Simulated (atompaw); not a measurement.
## Scattering properties, PAW (atompaw) potential for cobalt

- Element: Co
- Generator: atompaw 4.2.0.5
- Type: PAW
- Functional: PBEsol
- Relativity: scalar-relativistic
- Frozen core: [Ne] 3s2
- Valence charge: 15
- Reference configuration: 3p6 3d7 4s1.75 4p0.25
- Partial waves: 4s (bound): rc 2.15 bohr; 4s channel at 0.5 Ry: rc 2.15 bohr; 3p (bound): rc 1.20 bohr; 4p (bound): rc 2.15 bohr; 3d (bound): rc 1.20 bohr; 3d channel at 2.7 Ry: rc 1.20 bohr
- Local potential: troulliermartins scheme with l = 3 at 0.5 Ry, radius 1.50 bohr
- Core correction: smooth core density matched at 1.85 bohr
- Augmentation charge: sinc compensation charge, radius 1.75 bohr; PAW radius 2.15 bohr; waves and projectors: custom rrkj vanderbiltortho

The phase is arctan(r·u′/u) with u = r·R(r), unwrapped; energies in Ry, scanned from -7 to 5 Ry. A pole is an energy at which the radial function vanishes at the test radius. The pseudo phase is shifted by a multiple of π to meet the all-electron one at the reference energy, and phase errors are pseudo minus all-electron; the curves can meet again beyond the range given. Levels narrower than the energy grid can be missing from the lists of poles. n/a: not evaluated, since a narrow level or a reset projector energy made the automatic matching unsafe.

**Question.** For each channel, where are the poles, and over which energies does the pseudopotential scatter like the atom?

**Answer.**

| channel | radius (bohr) | reference energy (Ry) | poles, all-electron | poles, pseudo | unbroken range about the reference energy with phases within 0.05 rad | phase error 1 Ry above the reference energy (rad) |
| --- | --- | --- | --- | --- | --- | --- |
| s | 2.17 | -0.43 | 3.05 | 3.04 | n/a | n/a |
| p | 2.17 | -0.11 | -4.80, 4.30 | -4.80, 4.03 | the whole range | -0.011 |
| d | 2.17 | -0.64 | -0.40 | -0.40 | the whole range | +0.000 |

Note: ghost state, extra bound levels that the all-electron valence spectrum of the same l lacks: s at -62.5 eV. A true bound ghost makes a file unfit for plane-wave use.

Phases in the s channel:

```json
{"E (Ry)": "-7.00", "all-electron": "1.392", "pseudo": "4.521"}
{"E (Ry)": "-6.52", "all-electron": "1.378", "pseudo": "4.513"}
{"E (Ry)": "-6.04", "all-electron": "1.367", "pseudo": "4.503"}
{"E (Ry)": "-5.56", "all-electron": "1.355", "pseudo": "4.492"}
{"E (Ry)": "-5.08", "all-electron": "1.341", "pseudo": "4.477"}
{"E (Ry)": "-4.60", "all-electron": "1.325", "pseudo": "4.249"}
{"E (Ry)": "-4.12", "all-electron": "1.306", "pseudo": "1.308"}
{"E (Ry)": "-3.64", "all-electron": "1.283", "pseudo": "1.283"}
{"E (Ry)": "-3.16", "all-electron": "1.252", "pseudo": "1.252"}
{"E (Ry)": "-2.68", "all-electron": "1.212", "pseudo": "1.212"}
{"E (Ry)": "-2.20", "all-electron": "1.154", "pseudo": "1.154"}
{"E (Ry)": "-1.72", "all-electron": "1.065", "pseudo": "1.065"}
{"E (Ry)": "-1.24", "all-electron": "0.912", "pseudo": "0.912"}
{"E (Ry)": "-0.76", "all-electron": "0.605", "pseudo": "0.605"}
{"E (Ry)": "-0.28", "all-electron": "-0.025", "pseudo": "-0.025"}
{"E (Ry)": "0.20", "all-electron": "-0.742", "pseudo": "-0.742"}
{"E (Ry)": "0.68", "all-electron": "-1.124", "pseudo": "-1.124"}
{"E (Ry)": "1.16", "all-electron": "-1.310", "pseudo": "-1.310"}
{"E (Ry)": "1.64", "all-electron": "-1.415", "pseudo": "-1.415"}
{"E (Ry)": "2.12", "all-electron": "-1.484", "pseudo": "-1.484"}
{"E (Ry)": "2.60", "all-electron": "-1.534", "pseudo": "-1.534"}
{"E (Ry)": "3.08", "all-electron": "-1.573", "pseudo": "-1.574"}
{"E (Ry)": "3.56", "all-electron": "-1.607", "pseudo": "-1.608"}
{"E (Ry)": "4.04", "all-electron": "-1.637", "pseudo": "-1.640"}
{"E (Ry)": "4.52", "all-electron": "-1.667", "pseudo": "-1.672"}
{"E (Ry)": "5.00", "all-electron": "-1.698", "pseudo": "-1.707"}
```

The atompaw run behind this took 7.6 s on one thread (processor not recorded).
